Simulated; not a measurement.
Total energies of Cr tetrapyrazinoporphyrazine (C24H8CrN16) from the program at PBE0-D4/def2-SVP, gas phase (1 Eh = 27.2114 eV = 2625.5 kJ/mol). The reference geometry is relaxed at r2SCAN-D4/def2-SVP.

```tsv
state	geometry	energy (Eh)
charge 0 quintet	reference	-2836.44636
charge 1 sextet	reference	-2836.18069
free C atom (triplet)	–	-37.76066
free N atom (quartet)	–	-54.47898
free H atom (doublet)	–	-0.50029
free Cr atom (septet)	–	-1044.07970
```

Single mean-field runs in def2-SVP are fitted with def2-universal-jkfit.

(1) Work out the vertical ionisation energy to the sextet.

(2) What is the binding energy per atom against free atoms?

(1) E(charge 1 sextet) − E(charge 0 quintet) = -2836.18069 − (-2836.44636) = 0.26567 Eh = 7.23 eV. For comparison, −ε of the highest occupied level of the spin that leaves is 6.18 eV at this level, 1.05 eV less.

(2) Atoms: 24 × (-37.76066) + 16 × (-54.47898) + 8 × (-0.50029) + 1 × (-1044.07970) = -2826.00154 Eh. Binding: -2826.00154 − (-2836.44636) = 10.44482 Eh = 284.22 eV, or 5.80 eV for each of 49 atoms (no zero-point energy, no counterpoise term).

 The triplet lies 1.29 eV above the quintet at this level but is left out (at the level of its geometry, ⟨S²⟩ 3.02, where a pure state has 2.00).

Run times: of two timed runs behind this (PBE0-D4/def2-SVP single point; inputs of 49 atoms), the shorter needed 11 s of wall time and the longer 13 s, on one NVIDIA H100 GPU, with 2 threads of AMD EPYC 7R13. The hosts and some GPUs were shared, and the program was a development build.
